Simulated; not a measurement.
Values are calculated unless marked as measured or tabulated.
Pa77+, configuration [Ne] 3s2 3p2 (the NIST ground configuration).

Level of theory: scalar-relativistic Kohn-Sham, LDA (Slater exchange, VWN5 correlation), spin-polarised, spherical densities, finite nucleus; open shells are filled with parallel spins first (spin-orbit coupling, left out, can overturn this in heavy ions); Fermi nuclear charge, rms radius 5.6995 fm (a radial shooting solver on a logarithmic mesh with Libxc functionals).

Energy parts (hartree):
part                       energy
total                 -19262.3714
kinetic                23614.7603
electron-nucleus      -44126.1454
Hartree                 1439.8783
exchange-correlation    -190.8646

Orbitals (lengths in bohr, moments of r in powers of bohr; r(max) is where P^2 peaks):
orbital  occ.  eigenvalue (hartree)       <r^4>    r(max)      <r>
1s up       1             -4413.625   2.076e-07  0.008296  0.01388
1s down     1             -4413.218   2.075e-07  0.008296  0.01388
2s up       1             -1028.581  0.00002719   0.04890  0.05772
2s down     1             -1028.230  0.00002715   0.04891  0.05770
2p up       3             -902.3043  0.00002392   0.04152  0.05339
2p down     3             -901.8737  0.00002388   0.04153  0.05338
3s up       1             -415.8785   0.0007424    0.1330   0.1402
3s down     1             -414.6799   0.0007440    0.1329   0.1403
3p up       2             -379.4212   0.0008034    0.1334   0.1410
3p down     0             -378.2308   0.0008057    0.1334   0.1411

The highest occupied level is 3p up at -10324.6 eV. The electron density at the nucleus is 6.258e+06 e/bohr^3 (large components only).

Cost: the run behind this took 0.1 s on one thread (processor not recorded).
